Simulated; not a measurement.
Reactions of `BC(=C)CC`.

Gas-phase electronic energies from the program, PBE0-D4/def2-TZVP geometries. CCSD(T)/CBS adds triple-zeta CCSD(T) − MP2 to the extrapolated MP2 energy (def2 sets, frozen cores). This one scheme is used for every species. Functionals use def2-TZVPP. def2 core potentials past Kr. For As, Br, In, Sb, Te outer-core shells are correlated without core-valence functions, which leaves a few kJ/mol of doubt a bond. Scalar relativity is left out up to krypton. Each species was taken in one conformer, which may not be the lowest.

```json
{"reaction": "`BC(=C)CC` + `O[SiH2]S[SiH3]` → `BO[SiH2]S[SiH3]` + `C=CCC`", "r2SCAN-D4 (kJ/mol)": "-112"}
{"reaction": "`BC(=C)CC` + `OB[SiH2][AlH2]` → `BOB[SiH2][AlH2]` + `C=CCC`", "r2SCAN-D4 (kJ/mol)": "-97"}
{"reaction": "`BC(=C)CC` + HCl → `BC(=C)Cl` + `CC`", "r2SCAN-D4 (kJ/mol)": "13"}
{"reaction": "`BC(=C)CC` + H₂Te → `B[TeH]` + `C=CCC`", "r2SCAN-D4 (kJ/mol)": "-60"}
{"reaction": "`BC(=C)CC` + `OC[AsH2]` → `B[AsH]CO` + `C=CCC`", "r2SCAN-D4 (kJ/mol)": "-4"}
{"reaction": "`BC(=C)CC` + `[SiH3][SbH2]` → `C[CH2][SbH][SiH3]` + `BC=C`", "r2SCAN-D4 (kJ/mol)": "1"}
{"reaction": "`BC(=C)CC` + `CCCS` → `CCCSC` + `BC(=C)C`", "r2SCAN-D4 (kJ/mol)": "2"}
{"reaction": "`BC(=C)CC` + `C[NH][InH2]` → `CC[N](C)[InH2]` + `BC=C`", "r2SCAN-D4 (kJ/mol)": "28"}
{"reaction": "`BC(=C)CC` + `C=C(F)O[SiH3]` → `C=C(F)O[SiH2]C` + `BC(=C)C`", "r2SCAN-D4 (kJ/mol)": "-57"}
{"reaction": "`BC(=C)CC` + HBr → `BC(=C)Br` + `CC`", "r2SCAN-D4 (kJ/mol)": "9"}
```

Task: Give the CCSD(T)/CBS values in the same order. (An estimate is asked.)

Result: the program gave: -112, -91, 21, -60, -6, -6, 5, 25, -51, 15 kJ/mol.

Largest T1 diagnostic: 0.017, for `BOB[SiH2][AlH2]`.

Wall-clock times of runs on species here (2 to 15 atoms): PBE0-D4/def2-TZVPP single point (25 runs), 0.2 to 6 s each on 2 to 8 threads, plus one NVIDIA H100 GPU for one of the runs; PBE0-D4/def2-TZVP vibrational analysis (19 runs), 1.5 s to 4.7 min each on 2 to 8 threads. They ran on various AMD EPYC, Arm Neoverse and Intel Xeon processors (where recorded). Some hosts and some GPUs were shared, and the program was a development build.
